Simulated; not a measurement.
A set of 12 reactions (hydrolysis), with CCSD(T)/CBS values in kJ/mol:

| reaction | ΔE |
| --- | --- |
| `C[SiH2]SB(O)O` + H₂O → `C[SiH2]O` + `OB(O)S` | -16.4 |
| `CC(O)N[SiH3]` + H₂O → `OC(O)N[SiH3]` + CH₄ | 8.0 |
| `O[SiH]([GeH3])[CH2][GaH2]` + H₂O → `O[SiH](O)[GeH3]` + `[CH3][GaH2]` | -55.3 |
| `N=[CH][GaH][NH2]` + H₂O → `[NH2][GaH][OH]` + `C=N` | -71.2 |
| `[CH3][Mo]([F])(=[S])=[S]` + H₂O → `[CH3][Mo]([OH])(=[S])=[S]` + H–F | 17.7 |
| `[BH2][SbH][CH3]` + H₂O → `[CH3][SbH][OH]` + BH₃ | 8.7 |
| `[OH][GeH]([F])[GeH3]` + H₂O → `[OH][GeH]([OH])[F]` + GeH₄ | -20.2 |
| `CCCCCCC` + H₂O → `CCCO` + `CCCC` | 48.1 |
| `N[Si](N)(N)N` + H₂O → `N[Si](N)(N)O` + NH₃ | -54.8 |
| `[F][MgH]` + H₂O → `[OH][MgH]` + H–F | 59.4 |
| `C=C[SiH2][S][GeH3]` + H₂O → `O[SiH2][S][GeH3]` + `C=C` | -86.3 |
| `C[SiH](N)[SiH2]N` + H₂O → `C[SiH](N)O` + `N[SiH3]` | -119.1 |

Isolated molecules relaxed with PBE0-D4/def2-TZVP; ΔE leaves out vibrations. CCSD(T)/CBS adds triple-zeta CCSD(T) − MP2 to the extrapolated MP2 energy (def2 sets, frozen cores). This one scheme is used for every species. Functionals use def2-TZVPP. B3LYP here is the variant with VWN-RPA as its local correlation; programs differ in this. def2 core potentials past Kr. For Ga, Ge, Mg, Mo, Sb outer-core shells are correlated without core-valence functions, which leaves a few kJ/mol of doubt a bond. Scalar relativity is left out up to krypton. One conformer a species, not always the lowest. Close contacts that the SMILES don't draw, and that count in the energies: Ga···O 2.24 Å in `O[SiH]([GeH3])[CH2][GaH2]`.

Problem. Give the mean, mean absolute and largest difference (level minus CCSD(T)/CBS, kJ/mol) for: PBE-D4, r2SCAN-D4, PBE0-D4, B2PLYP, PBE, B3LYP, SCS-MP2/def2-TZVPP, CCSD(T)/def2-TZVPP, HF/def2-QZVPP, MP2/def2-QZVPP, SCS-MP2/def2-QZVPP, HF/CBS(def2), MP2/CBS(def2), CCSD/CBS(def2). (Estimate.)

Solution. The program gave:
```tsv
level	mean	mean absolute	largest
PBE-D4	3.7	7.2	21.3
r2SCAN-D4	-3.8	5.4	-13.8
PBE0-D4	2.6	5.3	14.4
B2PLYP	-8.2	9.4	-17.0
PBE	-0.2	7.0	-17.3
B3LYP	-10.0	12.3	-26.2
SCS-MP2/def2-TZVPP	-6.4	6.4	-13.0
CCSD(T)/def2-TZVPP	-2.7	3.2	-7.5
HF/def2-QZVPP	-18.9	21.3	-37.1
MP2/def2-QZVPP	-0.7	2.5	-6.7
SCS-MP2/def2-QZVPP	-5.1	5.2	-11.6
HF/CBS(def2)	-18.9	21.5	-37.4
MP2/CBS(def2)	0.5	2.8	6.7
CCSD/CBS(def2)	-1.9	2.1	-4.8
```

The largest T1 diagnostic in the set is 0.025, for `[CH3][Mo]([F])(=[S])=[S]` (customary mark 0.02).

CCSD(T)/CBS is a level of theory with its own doubt, and the functionals carry their triple-zeta basis error, so these figures describe this set and don't rank the functionals.

Wall times of runs on species here (2 to 23 atoms): PBE-D4/def2-TZVPP single point (36 runs), 0.2 to 7.5 s each on 2 to 4 threads, plus one NVIDIA H100 GPU for 5 of the runs; r2SCAN-D4/def2-TZVPP single point (36 runs), 0.45 to 9 s each on 2 to 4 threads, plus one NVIDIA H100 GPU for 5 of the runs; CCSD(T)/def2-TZVPP single point (36 runs), 0.25 s to 6.5 min each on 2 to 4 threads, plus one NVIDIA H100 GPU for 7 of the runs; PBE0-D4/def2-TZVP vibrational analysis (30 runs), 0.8 s to 3.2 min each on 2 to 4 threads, plus one NVIDIA H100 GPU for 3 of the runs. They ran on various AMD EPYC, Arm Neoverse and Intel Xeon processors (where recorded). Some hosts and some GPUs were shared, and the program was a development build.
